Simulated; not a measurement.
Species: GeCl2, net charge 0, triplet state. 
Geometry from a B3LYP-D3(BJ)/def2-TZVP optimisation:
```xyz
3

Ge    -0.0052     0.0050     0.5729
Cl     1.2199     1.4280    -0.5408
Cl    -1.2101    -1.4375    -0.5376
```
Charge 0, spin multiplicity 3.

Wanted: vertical electron affinity (to the doublet state of charge -1; a negative value means that the extra electron is unbound and the number depends on the basis; each state is the SCF solution reached for its spin), in eV. Frozen core in correlated methods unless marked; unrestricted references for open shells; no spin-orbit coupling. Frozen are the shells of the preceding noble gas and the d and f shells that filled before the atom's block. Non-relativistic. Only the aug- sets hold the full diffuse shells that anions need, so the other rows hang on the basis. CBS(X,Y): correlation extrapolated as X^-3; Hartree-Fock from the larger set. The bracket is a focal-point correction in the basis named.

```tsv
level	program	vertical electron affinity (eV)	minus last row
HF/def2-TZVPPD	unnamed code	2.52	-1.06
HF/def2-QZVPPD	unnamed code	2.54	-1.04
PBE/def2-TZVPD	unnamed code	3.53	-0.05
r2SCAN/def2-TZVPD	unnamed code	3.51	-0.07
B3LYP/def2-TZVPD	unnamed code	3.70	0.12
BHLYP/def2-TZVPD	unnamed code	3.58	0.00
CAM-B3LYP/def2-TZVPD	unnamed code	3.75	0.17
wB97M-V/def2-TZVPD	unnamed code	3.66	0.08
wB97X-V/def2-TZVPD	unnamed code	3.68	0.10
wB97X/def2-TZVPD	unnamed code	3.82	0.24
B2PLYP/def2-TZVPD	unnamed code	3.56	-0.02
MP2/def2-SVPD	unnamed code	3.25	-0.33
MP2/def2-TZVPPD	unnamed code	3.36	-0.22
RI-MP2/def2-TZVPPD	unnamed code	3.36	-0.22
SCS-MP2/def2-TZVPPD	unnamed code	3.38	-0.20
CCSD/def2-SVPD	unnamed code	3.29	-0.29
CCSD/def2-TZVPPD	unnamed code	3.38	-0.20
CCSD(T)/def2-SVPD	unnamed code	3.30	-0.28
CCSD(T)/def2-TZVPPD	unnamed code	3.41	-0.17
RI-MP2/CBS(def2-TZVPPD,def2-QZVPPD)+[CCSD(T)-MP2]/def2-SVPD	unnamed code	3.58	0.00
RI-MP2/CBS(def2-TZVPPD,def2-QZVPPD)+[CCSD(T)-MP2]/def2-TZVPPD	unnamed code	3.58	0.00
```
